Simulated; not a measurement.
`[AlH2][SiH2][ZnH]` + H₂O → `O[SiH2][AlH2]` + `[ZnH2]`  (formal hydrolysis of the Si–Zn bond)

Calculated with an electronic-structure code (gas phase, PBE0-D4/def2-TZVP geometries, no zero-point term in ΔE). CBS: MP2 limit from def2 TZ/QZ plus the TZ coupled-cluster correction, frozen cores. This one scheme is used for every species. Functionals use def2-TZVPP. HSE06 is defined as in plane-wave codes. Scalar relativity is left out up to krypton. Each species was taken in one conformer, which may not be the lowest.

`[AlH2][SiH2][ZnH]`:

```xyz
8

Al   -1.420    0.128   -1.158
Si    0.767    0.426   -0.137
Zn    0.985   -0.792    1.894
H    -1.691   -1.092   -2.142
H    -2.631    1.084   -0.773
H     1.024    1.869    0.159
H     1.849   -0.029   -1.064
H     1.116   -1.594    3.221
```

H₂O:

```xyz
3

O    -0.369    0.063    0.105
H     0.102   -0.773    0.102
H     0.267    0.709   -0.207
```

`O[SiH2][AlH2]`:

Cartesian coordinates in Å:
```
O 0.316 -0.913 -1.589
Si 0.497 -0.581 0.028
Al -0.939 1.325 0.622
H 0.828 -1.641 -1.944
H 0.164 -1.789 0.850
H 1.934 -0.296 0.346
H -0.950 1.824 2.132
H -1.849 2.071 -0.444
```

`[ZnH2]`:

```xyz
3

Zn    0.000    0.000    0.000
H     0.425    1.310   -0.698
H    -0.425   -1.310    0.698
```

Q: Is it downhill or uphill in electronic energy at CCSD(T)/CBS, and by how much? (Estimate.)

A: Computed: Downhill: ΔE = -26.6 kJ/mol.

Q: What do these levels give: r2SCAN-D4, B97M-V, HSE06-D4, ωB97M-V, PBE0, CAM-B3LYP, LC-ωPBE, HF/def2-SVP, CCSD/def2-SVP, MP2/def2-TZVPP, MP2/def2-QZVPP, MP2/CBS(def2)? (Estimate.)

A: Computed: r2SCAN-D4 -27.2, B97M-V -35.0, HSE06-D4 -17.0, ωB97M-V -35.4, PBE0 -18.6, CAM-B3LYP -45.7, LC-ωPBE -33.2, HF/def2-SVP -35.6, CCSD/def2-SVP -17.1, MP2/def2-TZVPP -34.2, MP2/def2-QZVPP -31.8, MP2/CBS(def2) -29.3 kJ/mol.

Largest T1 diagnostic among the species: 0.016.

In def2-TZVPP, CCSD(T) changes the Hartree–Fock value by +25.8 kJ/mol (the triples alone add +4.0 kJ/mol) and MP2 by +23.1 kJ/mol. At CCSD(T), def2-SVP lies +11.6 kJ/mol from the extrapolated value and def2-TZVPP −4.9 kJ/mol. From BLYP to BHLYP (50 % exact exchange), in def2-TZVPP and without D4, ΔE moves by −11.0 kJ/mol.

Wall times of runs on species here (3 to 8 atoms): CCSD(T)/def2-SVP single point (2 runs), 0.15 to 2 s each on 2 threads; PBE0-D4/def2-TZVPP single point (4 runs), 0.2 to 4 s each on 2 to 4 threads; LC-wPBE/def2-TZVPP single point (3 runs), 1.6 to 3.7 s each on 2 to 4 threads; wB97M-V/def2-TZVPP single point (4 runs), 0.55 to 16 s each on 2 to 4 threads; MP2/def2-QZVPP single point, 21 s on 2 threads; PBE0-D4/def2-TZVP vibrational analysis (4 runs), 0.8 s to 1.9 min each on 2 to 4 threads. They ran on Arm Neoverse N1 or virtual AMD Turin (where recorded). Some hosts were shared with other jobs. The program was a development build.
